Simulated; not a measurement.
Consider the redistribution: `[SiH3][SiH]1[CH2][AlH]1` + `N[CH2][Zn][F]` → `N[CH2][Zn][SiH3]` + `F[SiH]1[CH2][AlH]1`.

Isolated molecules relaxed with PBE0-D4/def2-TZVP; ΔE leaves out vibrations. CCSD(T)/CBS adds triple-zeta CCSD(T) − MP2 to the extrapolated MP2 energy (def2 sets, frozen cores). DFT in def2-TZVPP. B3LYP here is the variant with VWN-RPA as its local correlation; programs differ in this. Scalar relativity is left out up to krypton. Each species was taken in one conformer, which may not be the lowest.

`[SiH3][SiH]1[CH2][AlH]1`:

Cartesian coordinates in Å:
```
Si -0.591 1.192 1.494
Si -0.779 -0.475 -0.114
C 0.956 -1.168 -0.620
Al 0.351 -0.065 -2.106
H -1.829 2.014 1.574
H -0.286 0.666 2.855
H 0.534 2.086 1.093
H -1.844 -1.472 0.190
H 0.908 -2.232 -0.883
H 1.800 -1.006 0.049
H 0.780 0.460 -3.533
```

`N[CH2][Zn][F]`:

```xyz
8

N    -0.634    0.921    0.583
C    -0.294   -0.432    0.151
Zn    1.435   -0.465   -0.719
F     3.005   -0.490   -1.505
H    -0.803    1.529   -0.207
H    -1.484    0.920    1.136
H    -0.177   -1.061    1.040
H    -1.048   -0.923   -0.479
```

`N[CH2][Zn][SiH3]`:

```xyz
11

N     1.625   -0.532   -1.871
C     1.715   -0.245   -0.429
Zn   -0.007    0.103    0.500
Si   -2.166    0.494    1.445
H     1.051   -1.347   -2.045
H     1.195    0.236   -2.370
H     2.386    0.609   -0.296
H     2.231   -1.081    0.051
H    -3.080   -0.675    1.282
H    -2.857    1.663    0.823
H    -2.094    0.775    2.910
```

`F[SiH]1[CH2][AlH]1`:

Z-matrix (Å, degrees):
```
Si
C 1 1.868
Al 1 2.321 2 54.9
F 1 1.606 2 119.9 3 -126.3
H 1 1.487 2 111.0 3 108.4
H 2 1.088 1 125.4 3 -141.2
H 2 1.110 1 109.5 3 87.2
H 3 1.583 1 170.6 2 -166.7
```

Problem. Is it downhill or uphill in electronic energy at CCSD(T)/CBS, and by how much? (An estimate is asked.)

Solution. The program gave: Downhill: ΔE = -34.7 kJ/mol.

Problem. What do these levels give: r2SCAN-D4, PBE0-D4, ωB97X-V, B2PLYP, r2SCAN, PBE0, B3LYP, SCS-MP2/def2-TZVPP, CCSD(T)/def2-TZVPP, MP2/def2-QZVPP, SCS-MP2/def2-QZVPP, HF/CBS(def2)? (An estimate is asked.)

Solution. Computed: r2SCAN-D4 -38.6, PBE0-D4 -35.6, ωB97X-V -34.8, B2PLYP -41.3, r2SCAN -39.4, PBE0 -38.7, B3LYP -46.2, SCS-MP2/def2-TZVPP -36.0, CCSD(T)/def2-TZVPP -36.4, MP2/def2-QZVPP -32.9, SCS-MP2/def2-QZVPP -34.0, HF/CBS(def2) -39.8 kJ/mol.

Largest T1 diagnostic among the species: 0.015.

The D4 term adds +5.6 kJ/mol with B3LYP and +3.1 kJ/mol with PBE0; it sums over pairs of atoms, weighted by their polarisabilities, and B3LYP, whose exchange is more repulsive, gets the larger term. In def2-TZVPP, CCSD(T) changes the Hartree–Fock value by +7.0 kJ/mol (the triples alone add +0.8 kJ/mol) and MP2 by +8.5 kJ/mol.

Wall-clock times of runs on species here (8 to 11 atoms): PBE0-D4/def2-TZVPP single point (4 runs), 2.3 to 5.5 s each on 2 to 4 threads; r2SCAN-D4/def2-TZVPP single point (4 runs), 3.7 to 7.5 s each on 2 to 4 threads; wB97X-V/def2-TZVPP single point (4 runs), 5.5 to 13 s each on 2 to 4 threads; PBE0-D4/def2-TZVP relaxation (4 runs), 17 to 55 s each on 2 to 4 threads; PBE0-D4/def2-TZVP vibrational analysis (3 runs), 91 s to 3.8 min each on 2 to 4 threads; CCSD(T)/def2-TZVPP single point (2 runs), 56 s to 7.2 min each on 2 threads. They ran on various AMD EPYC, Arm Neoverse and Intel Xeon processors (where recorded). Some hosts were shared with other jobs. The program was a development build.
